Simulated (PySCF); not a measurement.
**A survey of ³¹P NMR shifts**

Theory: NMR shieldings at PBE0/pcSseg-1/GIAO, GFN2-xTB structure, in PySCF 2.14.0 with density-fitted response routines (non-relativistic Hamiltonian, one conformer, no solvent, one averaged value for each set of equivalent atoms).

Shieldings were converted by a linear fit to measured shifts: ³¹P: δ = 270.09 − 0.828σ (rms 18.1 ppm, 64 shifts vs H3PO4, solution or neat liquid). A few per cent of atoms miss by over 2 rms, more outside the fitted compound classes.

**Question.** Give the ³¹P shifts of `C=C(C)P=C=O`, `CSc1pcpc(SC)p1`, `CCCC[P@H](=S)CC`.

**Answer.** 
```
                                                    compound                                                environment  δ (ppm)
                                                 C=C(C)P=C=O                                   phosphorus bonded to 2 C   -154.0
[CH3:1][S:2][c:3]1[p:4][cH:5][p:6][c:7]([S:8][CH3:9])[p:10]1        P10: phosphorus bonded to 2 C, in a 6-membered ring    195.6
[CH3:1][S:2][c:3]1[p:4][cH:5][p:6][c:7]([S:8][CH3:9])[p:10]1  P4/6: phosphorus bonded to 2 C, in a 6-membered ring (×2)    160.8
                                             CCCC[P@H](=S)CC                             phosphorus bonded to 2 C, S, H      8.2
```

**Question.** Match the shifts 29.4, 3.7, -42.7, -155.0, -181.0 ppm to `Pc1ccoc1`, `C=CCP=C=O`, `CC[C@H](C)P(C)(C)=S`, `O=[PH]1C=CC=C1`, `CCP(CC)CSC`.

**Answer.** 29.4: CC[C@H](C)P(C)(C)=S (phosphorus bonded to 3 C, S); 3.7: O=[PH]1C=CC=C1 (phosphorus bonded to 2 C, O, H, in a 5-membered ring); -42.7: CCP(CC)CSC (phosphorus bonded to 3 C); -155.0: Pc1ccoc1 (phosphorus bonded to C, 2 H); -181.0: C=CCP=C=O (phosphorus bonded to 2 C).

Timing: 8 timed runs behind this (PBE0/pcSseg-1 NMR shielding; inputs of 11 to 23 atoms) took 12 s to 2.3 min of wall time each (median 46 s), on one thread of Arm Neoverse V1 or Intel Xeon Platinum 8488C (where recorded). Some hosts were shared with other jobs, which can slow a run.
